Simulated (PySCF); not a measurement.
HIn, charge -1, doublet, geometry from GFN2-xTB (such geometries of metal compounds can be far from the true shape) (a state made from the parent by changing its charge; the spin is typed, not shown lowest) (core potentials on In); B3LYP/def2-SVPD, IEF-PCM(n-hexane) (PySCF).

PySCF was given this input:
```python
from pyscf import gto, scf, dft, solvent

mol = gto.M(
    atom='''
In   -0.000000   -0.000000   -0.035763
H     0.000000    0.000000    1.752387
''',
    basis='def2-svpd',
    ecp={'In': 'def2-svpd'},
    charge=-1,
    spin=1,
    verbose=4,
)

mf = dft.UKS(mol)
mf.xc = 'b3lyp'
mf = mf.PCM()
mf.with_solvent.method = 'IEF-PCM'
mf.with_solvent.eps = 1.8819
mf.kernel()
```

Question: Predict the main parts of the log of this PySCF run.

Answer: 
```
PySCF version 2.14.0

[INPUT] verbose = 4
[INPUT] num. atoms = 2
[INPUT] num. electrons = 23
[INPUT] charge = -1
[INPUT] spin (= nelec alpha-beta = 2S) = 1
[INPUT] symmetry False subgroup None
[INPUT] Mole.unit = angstrom
[INPUT] Symbol           X                Y                Z      unit          X                Y                Z       unit  Magmom
[INPUT]  1 In     0.000000000000   0.000000000000  -0.035763000000 AA    0.000000000000   0.000000000000  -0.067582275393 Bohr   0.0
[INPUT]  2 H      0.000000000000   0.000000000000   1.752387000000 AA    0.000000000000   0.000000000000   3.311531494248 Bohr   0.0

nuclear repulsion = 6.21464722160893
number of shells = 16
number of NR pGTOs = 77
number of NR cGTOs = 40
basis = def2-svpd
ecp = {'In': 'def2-svpd'}

******** <class 'pyscf.solvent._attach_solvent.PCMUKS'> ********
method = PCMUKS
initial guess = minao
damping factor = 0
level_shift factor = 0
DIIS = <class 'pyscf.scf.diis.CDIIS'>
diis_start_cycle = 1
diis_space = 8
diis_damp = 0
SCF conv_tol = 1e-09
SCF conv_tol_grad = None
SCF max_cycles = 50
direct_scf = True
direct_scf_tol = 1e-13
number electrons alpha = 12  beta = 11
XC library pyscf.dft.libxc version 7.1.2
    S. Lehtola, C. Steigemann, M. J. T. Oliveira, and M. A. L. Marques,  SoftwareX 7, 1–5 (2018)
XC functionals = b3lyp
    P. J. Stephens, F. J. Devlin, C. F. Chabalowski, and M. J. Frisch,  J. Phys. Chem. 98, 11623 (1994)
radial grids:
    Treutler-Ahlrichs [JCP 102, 346 (1995); DOI:10.1063/1.469408] (M4) radial grids

becke partition: Becke, JCP 88, 2547 (1988); DOI:10.1063/1.454033
pruning grids: <function nwchem_prune>
grids dens level: 3
symmetrized grids: False
atomic radii adjust function: <function treutler_atomic_radii_adjust>
small_rho_cutoff = 0
******** <class 'pyscf.solvent.pcm.PCM'> (In testing) ********

WARN: PCM is an experimental feature. It is still in testing.
Features and APIs may be changed in the future.

lebedev_order = 29 (302 grids per sphere)
eps = 1.8819
frozen = False
Set gradient conv threshold to 3.16228e-05
tot grids = 31688
PCM E_diel = -0.100124725856573
Solvent Energy = -0.100124725856573
init E= -169.807173567919

PCM E_diel = -0.0533281660782035
Solvent Energy = -0.0533281660782035
cycle= 1 E= -190.095037607908  delta_E= -20.3  |g|= 1.21  |ddm|= 8.86
PCM E_diel = -0.0266682235783354
Solvent Energy = -0.0266682235783354
cycle= 2 E= -189.825738524507  delta_E= 0.269  |g|= 1.64  |ddm|= 4.39
PCM E_diel = -0.041683875410973
Solvent Energy = -0.041683875410973
cycle= 3 E= -190.822626550373  delta_E= -0.997  |g|= 0.0265  |ddm|= 1.81
PCM E_diel = -0.0406967532422726
Solvent Energy = -0.0406967532422726
cycle= 4 E= -190.823377288278  delta_E= -0.000751  |g|= 0.00798  |ddm|= 0.125
PCM E_diel = -0.0408975153517367
Solvent Energy = -0.0408975153517367
cycle= 5 E= -190.823456852489  delta_E= -7.96e-05  |g|= 0.00241  |ddm|= 0.0266
PCM E_diel = -0.0408595112586928
Solvent Energy = -0.0408595112586928
cycle= 6 E= -190.823465096016  delta_E= -8.24e-06  |g|= 0.000393  |ddm|= 0.00709
PCM E_diel = -0.0408533246170585
Solvent Energy = -0.0408533246170585
cycle= 7 E= -190.823465495641  delta_E= -4e-07  |g|= 6e-05  |ddm|= 0.00258
PCM E_diel = -0.0408528932874613
Solvent Energy = -0.0408528932874613
cycle= 8 E= -190.823465508899  delta_E= -1.33e-08  |g|= 8.67e-06  |ddm|= 0.000449
PCM E_diel = -0.0408528859715351
Solvent Energy = -0.0408528859715351
cycle= 9 E= -190.823465509293  delta_E= -3.94e-10  |g|= 1.89e-06  |ddm|= 6.8e-05
PCM E_diel = -0.0408529114411621
Solvent Energy = -0.0408529114411621
Extra cycle  E= -190.823465509342  delta_E= -4.98e-11  |g|= 1.34e-06  |ddm|= 2.2e-05
converged SCF energy = -190.823465509342  <S^2> = 0.7526497  2S+1 = 2.0026479
```
